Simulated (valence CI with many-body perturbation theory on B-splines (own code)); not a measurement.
## Mt²⁸⁺: electric-dipole lines

Calculated by configuration interaction combined with many-body perturbation theory (CI+MBPT): three valence electrons over a frozen Dirac-Fock core [Xe] 4f14 5d10, radial functions for each j: 7 s, 7 p, 7 d, 7 f, 4 g, 2 h, with the one-electron correlation potential Σ1, the two-electron term Σ2, the three-electron term Σ3, Breit, model QED; selected CI, second order for the rest, scaled by the run's own slope (own B-spline code, finite nucleus).

No measured spectrum was set against this ion. As an estimate, large intervals hold to a few tenths of a per cent, small ones and those within an open d or f shell to about a per cent. Excitations out of the core, of the other parity, are not computed and may begin above about 150 eV (a cautious bound); beyond it only levels of the ground parity were kept, without lifetimes. The start configuration was taken from a lighter ion of the sequence.

Lines 151 to 200 of 563 in falling wavelength, among levels below 1208700 cm⁻¹, chosen from the strongest by gf and those to the six lowest levels. Wavelengths and rates use the calculated energies. Electric multipoles are in the length gauge, E1 and E2 with the static RPA response of the core. Weak lines are less certain than strong ones. Lines between different terms over intervals too small for the method are left out, as are lines whose strength nearly cancels. The highest levels of a list are the least certain.

Levels are named by their leading jj configuration (3d3/2^4 stands for four electrons in 3d with j = 3/2), which in mixed levels can hold well under half, so a name can repeat and another be missing. Letters in brackets count levels of one name in rising energy.

| λ vac (Å) | Upper | Lower | A (s⁻¹) | S (a.u.) |
| --- | --- | --- | --- | --- |
| 252.7 | (5f5/2 6p1/2 6p3/2) J=7/2 [b] | (5f5/2 6s 6p3/2) J=9/2 | 1.19e+10 | 7.55e-01 |
| 252.6 | (5f5/2 6p1/2 6p3/2) J=3/2 [a] | (5f5/2 6s 6p3/2) J=5/2 [a] | 4.00e+09 | 1.27e-01 |
| 251.8 | (5f7/2 6p1/2^2) J=7/2 | (5f7/2 6s 6p1/2) J=9/2 | 1.65e+10 | 1.04e+00 |
| 251.5 | (5f7/2 6p1/2 6p3/2) J=7/2 [b] | (5f7/2 6s 6p3/2) J=7/2 [a] | 2.96e+09 | 1.86e-01 |
| 251.4 | (5f7/2 6p1/2 6p3/2) J=7/2 [b] | (5f7/2 6s 6p3/2) J=9/2 [a] | 1.78e+09 | 1.12e-01 |
| 250.6 | (5f7/2 6p1/2 6p3/2) J=9/2 [b] | (5f7/2 6s 6p3/2) J=7/2 [a] | 2.64e+09 | 2.05e-01 |
| 250.6 | (5f7/2 6p1/2 6p3/2) J=9/2 [b] | (5f7/2 6s 6p3/2) J=9/2 [a] | 5.02e+09 | 3.90e-01 |
| 250.4 | (5f5/2 6p1/2 6p3/2) J=3/2 [b] | (5f5/2 6s 6p3/2) J=1/2 | 4.91e+09 | 1.52e-01 |
| 250.0 | (5f7/2 6p1/2 6p3/2) J=9/2 [b] | (5f7/2 6s 6p3/2) J=11/2 | 1.65e+09 | 1.27e-01 |
| 248.4 | (5f5/2 5f7/2 6p1/2) J=13/2 | (5f5/2 5f7/2 6s) J=11/2 [a] | 4.14e+08 | 4.38e-02 |
| 247.8 | (5f5/2 6p1/2 6p3/2) J=5/2 [b] | (5f5/2 6s 6p3/2) J=7/2 [a] | 5.05e+09 | 2.27e-01 |
| 247.7 | (5f7/2 6p1/2 6p3/2) J=3/2 | (5f7/2 6s 6p3/2) J=5/2 [a] | 4.41e+09 | 1.32e-01 |
| 247.4 | (5f5/2 6p1/2 6p3/2) J=9/2 | (5f5/2 6s 6p3/2) J=7/2 [a] | 1.52e+09 | 1.13e-01 |
| 247.3 | (5f7/2 6p1/2 6p3/2) J=11/2 | (5f7/2 6s 6p3/2) J=9/2 [a] | 9.66e+08 | 8.65e-02 |
| 247.2 | (5f7/2 6p1/2 6p3/2) J=5/2 [b] | (5f7/2 6s 6p3/2) J=5/2 [a] | 1.41e+09 | 6.32e-02 |
| 246.8 | (5f7/2 6p1/2 6p3/2) J=11/2 | (5f7/2 6s 6p3/2) J=11/2 | 8.71e+09 | 7.76e-01 |
| 246.7 | (5f5/2 5f7/2 6p1/2) J=5/2 [b] | (5f5/2 5f7/2 6s) J=7/2 [a] | 1.32e+09 | 5.85e-02 |
| 245.8 | (5f5/2 6p1/2 6p3/2) J=1/2 | (5f5/2 6s 6p3/2) J=1/2 | 2.69e+09 | 3.94e-02 |
| 244.7 | (5f5/2 6p1/2 6p3/2) J=7/2 [b] | (5f5/2 6s 6p3/2) J=5/2 [a] | 4.81e+08 | 2.78e-02 |
| 244.6 | (5f7/2^2 6p1/2) J=11/2 | (5f5/2 5f7/2 6s) J=11/2 [b] | 3.00e+08 | 2.60e-02 |
| 243.6 | (5f7/2 6s 6p1/2) J=9/2 | (5f5/2^2 5f7/2) J=7/2 [c] | 3.47e+08 | 2.48e-02 |
| 242.4 | (5f5/2 6p1/2 6p3/2) J=3/2 [b] | (5f5/2 6s 6p3/2) J=5/2 [a] | 4.35e+09 | 1.22e-01 |
| 242.1 | (5f5/2 6p1/2 6p3/2) J=1/2 | (5f5/2 6s 6p3/2) J=3/2 [a] | 6.80e+09 | 9.52e-02 |
| 238.6 | (5f5/2 6s 6p1/2) J=5/2 [a] | (5f5/2^3) J=5/2 | 2.06e+07 | 8.26e-04 |
| 238.4 | (5f5/2 6p1/2^2) J=5/2 | (5f5/2 6s 6p1/2) J=5/2 [a] | 1.60e+09 | 6.40e-02 |
| 237.6 | (5f7/2 6p1/2^2) J=7/2 | (5f7/2 6s 6p1/2) J=7/2 [a] | 1.28e+09 | 6.80e-02 |
| 237.6 | (5f7/2 6p1/2 6p3/2) J=7/2 [b] | (5f5/2 6s 6p3/2) J=5/2 [b] | 5.27e+08 | 2.79e-02 |
| 236.5 | (5f7/2 6p1/2 6p3/2) J=5/2 [b] | (5f5/2 6s 6p3/2) J=3/2 [b] | 6.69e+08 | 2.62e-02 |
| 236.1 | (5f5/2 5f7/2 6p1/2) J=11/2 [a] | (5f5/2^2 6s) J=9/2 | 5.89e+08 | 4.59e-02 |
| 235.8 | (5f5/2 5f7/2 6p1/2) J=9/2 [a] | (5f5/2^2 6s) J=9/2 | 1.45e+08 | 9.39e-03 |
| 235.6 | (5f7/2^2 6p1/2) J=13/2 | (5f5/2 5f7/2 6s) J=13/2 | 2.52e+08 | 2.28e-02 |
| 233.7 | (5f5/2 5f7/2 6p1/2) J=7/2 [a] | (5f5/2^2 6s) J=9/2 | 3.84e+07 | 1.93e-03 |
| 231.2 | (5f7/2^2 6p1/2) J=9/2 | (5f5/2 5f7/2 6s) J=7/2 [b] | 4.03e+08 | 2.45e-02 |
| 230.9 | (5f5/2 5f7/2 6p1/2) J=9/2 [a] | (5f5/2^2 6s) J=7/2 | 1.04e+07 | 6.32e-04 |
| 228.8 | (5f5/2 5f7/2 6p1/2) J=7/2 [a] | (5f5/2^2 6s) J=7/2 | 1.78e+06 | 8.41e-05 |
| 228.3 | (5f5/2 5f7/2 6p1/2) J=9/2 [b] | (5f5/2^2 6s) J=9/2 | 1.59e+08 | 9.31e-03 |
| 226.7 | (5f5/2 5f7/2 6p1/2) J=5/2 [a] | (5f5/2^2 6s) J=7/2 | 8.38e+06 | 2.89e-04 |
| 225.9 | (5f5/2 5f7/2 6p1/2) J=7/2 [b] | (5f5/2^2 6s) J=9/2 | 1.49e+07 | 6.79e-04 |
| 225.8 | (5f5/2 6s 6p1/2) J=7/2 | (5f5/2^3) J=5/2 | 1.83e+08 | 8.30e-03 |
| 223.7 | (5f5/2 5f7/2 6p1/2) J=9/2 [b] | (5f5/2^2 6s) J=7/2 | 6.46e+07 | 3.57e-03 |
| 222.7 | (5f5/2 6s 6p1/2) J=3/2 | (5f5/2^3) J=5/2 | 1.70e+08 | 3.71e-03 |
| 222.0 | (5f5/2 6s 6p1/2) J=5/2 [b] | (5f5/2^3) J=5/2 | 2.34e+08 | 7.59e-03 |
| 221.4 | (5f5/2 5f7/2 6p1/2) J=7/2 [b] | (5f5/2^2 6s) J=7/2 | 2.59e+07 | 1.11e-03 |
| 218.8 | (5f5/2 5f7/2 6p1/2) J=11/2 [b] | (5f5/2^2 6s) J=9/2 | 1.60e+07 | 9.93e-04 |
| 215.2 | (5f5/2 6s 6p1/2) J=3/2 | (5f5/2^3) J=3/2 | 2.75e+06 | 5.42e-05 |
| 214.6 | (5f5/2 6s 6p1/2) J=5/2 [b] | (5f5/2^3) J=3/2 | 1.41e+06 | 4.11e-05 |
| 213.4 | (5f5/2 5f7/2 6p1/2) J=5/2 [b] | (5f5/2^2 6s) J=7/2 | 1.16e+06 | 3.35e-05 |
| 207.5 | (5f7/2 6s 6p1/2) J=7/2 [a] | (5f5/2^3) J=5/2 | 2.68e+06 | 9.45e-05 |
| 206.9 | (5f5/2 6s 6p1/2) J=7/2 | (5f5/2^3) J=9/2 | 2.16e+06 | 7.55e-05 |
| 202.8 | (5f7/2^2 6p1/2) J=11/2 | (5f5/2^2 6s) J=9/2 | 7.96e+05 | 3.93e-05 |

Run time: the calculation behind this took 81 s of wall time on one thread of Intel Xeon at 2.3 GHz. The host was shared with other jobs, which can slow a run.
